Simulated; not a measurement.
All-electron atom: Cf20+ in [Xe] 4f14 5d10. All-electron calculation, Dirac Kohn-Sham, BLYP, spin-unpolarised, spherical densities, finite nucleus; Fermi nuclear charge, rms radius 5.84 fm (estimated from 0.836 A^(1/3) + 0.57 fm). Program: a radial shooting solver on a logarithmic mesh with Libxc functionals.

Unscreened Slater integrals over Kohn-Sham orbitals (eV). Large and small components are both included.

\begin{tabular}{lr}
integral & value \\ \hline
F0(5d5/2,5d5/2) & 33.614 \\
F2(5d5/2,5d5/2) & 17.896 \\
F4(5d5/2,5d5/2) & 12.338 \\
F0(5d5/2,5d3/2) & 34.070 \\
F2(5d5/2,5d3/2) & 18.104 \\
G2(5d5/2,5d3/2) & 18.030 \\
G4(5d5/2,5d3/2) & 12.433 \\
F0(5d5/2,5p3/2) & 35.051 \\
F2(5d5/2,5p3/2) & 18.599 \\
G1(5d5/2,5p3/2) & 23.501 \\
G3(5d5/2,5p3/2) & 14.963 \\
F0(5d5/2,5p1/2) & 36.592 \\
G3(5d5/2,5p1/2) & 13.717 \\
F0(5d3/2,5d3/2) & 34.553 \\
F2(5d3/2,5d3/2) & 18.367 \\
F0(5d3/2,5p3/2) & 35.590 \\
F2(5d3/2,5p3/2) & 18.964 \\
G1(5d3/2,5p3/2) & 24.080 \\
G3(5d3/2,5p3/2) & 15.355 \\
F0(5d3/2,5p1/2) & 37.245 \\
G1(5d3/2,5p1/2) & 22.953 \\
F0(5p3/2,5p3/2) & 36.761 \\
F2(5p3/2,5p3/2) & 19.822 \\
F0(5p3/2,5p1/2) & 38.638 \\
G2(5p3/2,5p1/2) & 19.291 \\
F0(5p1/2,5p1/2) & 41.035 \\
\end{tabular}

The run behind this took 0.15 s on one thread (processor not recorded).
